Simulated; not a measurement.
Reactions of C₂H₈O₄Si, SMILES `CCO[Si](O)(O)O`.

Gas-phase electronic energies from the program, PBE0-D4/def2-TZVP geometries. CCSD(T)/CBS is the MP2 limit (def2-TZVPP, def2-QZVPP) plus CCSD(T) − MP2 in def2-TZVPP, frozen cores. This one scheme is used for every species. For Ga outer-core shells are correlated without core-valence functions, which leaves a few kJ/mol of doubt a bond. Scalar relativity is left out up to krypton. Each species was taken in one conformer, which may not be the lowest. Close contacts that the SMILES don't draw, and that count in the energies: Ga···O 2.20 Å in `O[Si](O)(O)[O][GaH2]`.

Problem. Order these by ΔE at CCSD(T)/CBS, lowest first. (An estimate is asked.)
A. `CCO[Si](O)(O)O` + `OB(O)S` → `COB(O)S` + `CO[Si](O)(O)O`
B. `CCO[Si](O)(O)O` + H₂O → `O[Si](O)(O)O` + `CCO`
C. `CCO[Si](O)(O)O` + `F[SiH](S)S` → `CS[SiH](F)S` + `CO[Si](O)(O)O`
D. `CCO[Si](O)(O)O` + H₂ → `O[SiH](O)O` + `CCO`
E. `CCO[Si](O)(O)O` + `[OH][GaH2]` → `O[Si](O)(O)[O][GaH2]` + `CCO`
F. `CCO[Si](O)(O)O` + `COC(=O)O` → `CCOC(=O)OC` + `O[Si](O)(O)O`
G. `CCO[Si](O)(O)O` + H–F → `O[Si](O)(O)F` + `CCO`
H. `CCO[Si](O)(O)O` + H₂S → `O[Si](O)(O)S` + `CCO`

Solution. G (-0.36 eV), E (-0.26 eV), F (-0.13 eV), B (+0.05 eV), C (+0.31 eV), H (+0.61 eV), A (+0.71 eV), D (+1.07 eV).

Largest T1 diagnostic: 0.015, for `[OH][GaH2]`.

Wall times of runs on species here: PBE0-D4/def2-TZVP vibrational analysis (16 runs), 0.15 s to 4.1 min each. They ran on 2 to 4 threads of various AMD EPYC and Arm Neoverse processors (where recorded), plus one NVIDIA H100 GPU for one of the runs. Some shared hosts and GPUs; development build.
